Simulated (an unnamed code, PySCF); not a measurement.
(E)-1-chloro-1-fluoroprop-1-ene (C₃H₄ClF), SMILES C(/F)(=C/C)Cl.

Coordinates come from a B3LYP-D3(BJ)/def2-SVP optimisation.

Vertical ionisation energy (IE) and electron affinity (EA) in eV. Rows of orbital energies are one-electron estimates. Where ΔSCF, EOM or ADC give a negative EA the extra electron is unbound and the value depends on the basis.

| level | IE | EA |
|---|---|---|
| −ε(HOMO), −ε(LUMO), PBE0/def2-TZVP (PySCF) | 7.18 | -0.18 |
| −ε(HOMO), −ε(LUMO), PBE/def2-TZVP (PySCF) | 5.97 | 0.82 |
| ΔSCF, PBE0/def2-SVPD (unnamed code), final states of multiplicity 2 and 2 | [?] | [?] |
| ΔSCF, PBE/def2-SVPD (unnamed code), final states of multiplicity 2 and 2 | 9.27 | -1.48 |

Question: Fill in the missing entries. (An estimate is asked for; the answer gives what the named calculation found.)

Answer: 
- ΔSCF, PBE0/def2-SVPD (unnamed code), final states of multiplicity 2 and 2, IE: 9.47
- ΔSCF, PBE0/def2-SVPD (unnamed code), final states of multiplicity 2 and 2, EA: -1.72

Question: What vertical singlet–triplet gap does ΔSCF give with PBE0/def2-SVPD (unnamed code) and with PBE/def2-SVPD (unnamed code)? (Estimate from the structure and the level; the computed values follow.)

Answer: 4.14 and 4.23 eV (triplet above singlet where positive).
